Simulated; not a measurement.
Input (CCSD(T)/aug-cc-pVDZ):

Input:
```yaml
crystal:
  periodic: [false, false, false]
  atoms:
    - {symbol: C, position_ang: [-2.67638851, -0.66815493, -0.33848528]}
    - {symbol: C, position_ang: [-1.46826120, 0.04972244, 0.25989300]}
    - {symbol: C, position_ang: [-0.19620114, -0.06175568, -0.56633806]}
    - {symbol: C, position_ang: [1.04087390, 0.47501431, 0.22864020]}
    - {symbol: C, position_ang: [2.29018034, 0.35586680, -0.69314593]}
    - {symbol: O, position_ang: [1.20106381, -0.12174615, 1.40433802]}
    - {symbol: H, position_ang: [-2.47371594, -1.73753657, -0.45408812]}
    - {symbol: H, position_ang: [-3.56860072, -0.56624322, 0.29036767]}
    - {symbol: H, position_ang: [-2.92587197, -0.27788499, -1.33148924]}
    - {symbol: H, position_ang: [-1.22426598, -0.34978886, 1.24808990]}
    - {symbol: H, position_ang: [-1.70953412, 1.11101196, 0.40397911]}
    - {symbol: H, position_ang: [-0.31539770, 0.46560103, -1.52680895]}
    - {symbol: H, position_ang: [-0.00316860, -1.12111823, -0.78853870]}
    - {symbol: H, position_ang: [0.84927038, 1.60040647, 0.29152175]}
    - {symbol: H, position_ang: [3.15465602, 0.77766502, -0.17304697]}
    - {symbol: H, position_ang: [2.16973216, 0.87226964, -1.65815333]}
    - {symbol: H, position_ang: [2.49716548, -0.70457063, -0.87992087]}
basis:
  gaussian:
    orbitals: aug-cc-pVDZ
total_charge: -1
magnetization: {spin_polarized: false}
correlation: {method: ccsd_t, electrons: outside_noble_gas}
output: {forces: true}
```

End of the output:

```
cycle  10  -28.38495184 eV  change   -1.9e-4 eV  update   3.7e-4
cycle  11  -28.38508719 eV  change   -1.4e-4 eV  update   2.1e-4
cycle  12  -28.38502443 eV  change    6.3e-5 eV  update   1.1e-4
cycle  13  -28.38492879 eV  change    9.6e-5 eV  update   5.5e-5
cycle  14  -28.38492589 eV  change    2.9e-6 eV  update   2.7e-5
cycle  15  -28.38490085 eV  change    2.5e-5 eV  update   1.6e-5
cycle  16  -28.38488783 eV  change    1.3e-5 eV  update   8.1e-6
cycle  17  -28.38488464 eV  change    3.2e-6 eV  update   4.8e-6
perturbative correction -1.02771814 eV, -0.0377679451 hartree
the calculation of the forces begins
1.15 GiB of device memory are held for the factors and their scratch space
Total energy: -7392.81792970 eV, -271.6810478844 hartree
Atom 0 at    -2.676389    -0.668155    -0.338485 Å, force     0.056523     0.026527     0.002606 eV/Å
Atom 1 at    -1.468261     0.049722     0.259893 Å, force    -0.006365     0.007850     0.013631 eV/Å
Atom 2 at    -0.196201    -0.061756    -0.566338 Å, force     0.123958     0.053209     0.093101 eV/Å
Atom 3 at     1.040874     0.475014     0.228640 Å, force    -0.144976     0.411957    -0.929407 eV/Å
Atom 4 at     2.290180     0.355867    -0.693146 Å, force    -0.170770     0.008212     0.088083 eV/Å
Atom 5 at     1.201064    -0.121746     1.404338 Å, force     0.149825    -0.529258     1.116537 eV/Å
Atom 6 at    -2.473716    -1.737537    -0.454088 Å, force     0.100373    -0.467215    -0.036916 eV/Å
Atom 7 at    -3.568601    -0.566243     0.290368 Å, force    -0.362317     0.049345     0.268827 eV/Å
Atom 8 at    -2.925872    -0.277885    -1.331489 Å, force    -0.103555     0.184885    -0.430505 eV/Å
Atom 9 at    -1.224266    -0.349789     1.248090 Å, force     0.062564    -0.196116     0.421970 eV/Å
Atom 10 at    -1.709534     1.111012     0.403979 Å, force    -0.095020     0.456088     0.051517 eV/Å
Atom 11 at    -0.315398     0.465601    -1.526809 Å, force    -0.031761     0.247161    -0.404204 eV/Å
Atom 12 at    -0.003169    -1.121118    -0.788539 Å, force     0.099379    -0.471969    -0.087567 eV/Å
Atom 13 at     0.849270     1.600406     0.291522 Å, force    -0.040116     0.257912     0.065912 eV/Å
Atom 14 at     3.154656     0.777665    -0.173047 Å, force     0.379013     0.200683     0.239027 eV/Å
Atom 15 at     2.169732     0.872270    -1.658153 Å, force    -0.086142     0.236613    -0.401450 eV/Å
Atom 16 at     2.497165    -0.704571    -0.879921 Å, force     0.069389    -0.475883    -0.071162 eV/Å
Dipole moment:    -0.941860     0.033121    -0.818401 e Å
```
